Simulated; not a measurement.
Fm62+, configuration [Kr] 4d2.

Method: non-relativistic Kohn-Sham, PBE, spin-polarised, spherical densities, point nucleus; open shells are filled with parallel spins first (spin-orbit coupling, left out, can overturn this in heavy ions); relativity is left out, which matters for an element this heavy; computed with a radial shooting solver on a logarithmic mesh with Libxc functionals.

Energy parts (hartree):
total: -28120.5209
kinetic: 28118.3114
electron-nucleus: -60859.2945
Hartree: 4968.1795
exchange-correlation: -347.7173

Orbitals (lengths in bohr, moments of r in powers of bohr; r(max) is where P^2 peaks):
orbital  occ.  eigenvalue (hartree)   r(max)      <r>
1s up       1             -4523.877  0.01004  0.01511
1s down     1             -4523.873  0.01004  0.01511
2s up       1             -907.6960  0.05416  0.06297
2s down     1             -907.5452  0.05415  0.06297
2p up       3             -884.9930  0.04187  0.05305
2p down     3             -884.8762  0.04187  0.05305
3s up       1             -327.4505   0.1443   0.1532
3s down     1             -327.3590   0.1443   0.1531
3p up       3             -316.6739   0.1349   0.1447
3p down     3             -316.5888   0.1349   0.1447
3d up       5             -297.0080   0.1046   0.1248
3d down     5             -296.8932   0.1046   0.1248
4s up       1             -162.1673   0.2938   0.2947
4s down     1             -161.8509   0.2939   0.2949
4p up       3             -157.1617   0.2879   0.2894
4p down     3             -156.8391   0.2879   0.2896
4d up       2             -148.3263   0.2703   0.2753
4d down     0             -147.9913   0.2703   0.2755

The highest occupied level is 4d up at -4036.2 eV. For comparison, the ionisation energy in NIST's Atomic Spectra Database is 4160 eV (theoretical). In exact Kohn-Sham theory the highest level is minus the ionisation energy, but local and semilocal functionals leave it too shallow, through self-interaction and a potential that decays too fast; potentials with the right tail come closer. Summed over all electrons, <r^2> = 1.345 bohr^2, which gives a Langevin (diamagnetic) susceptibility term of -1.06 x 10^-6 cm^3/mol. The density falls to 0.001 e/bohr^3 at r = 0.77 bohr. The electron density at the nucleus is 7.247e+05 e/bohr^3. Virial ratio -V/T = 2.00008. The spin density at the nucleus is -4.551 e/bohr^3 (1s -0.925, 2s -3.993, 3s -7.309, 4s 7.676). Spin moment in Bohr magnetons: 2.

The calculation behind this took 0.12 s of wall time on one thread (processor not recorded).
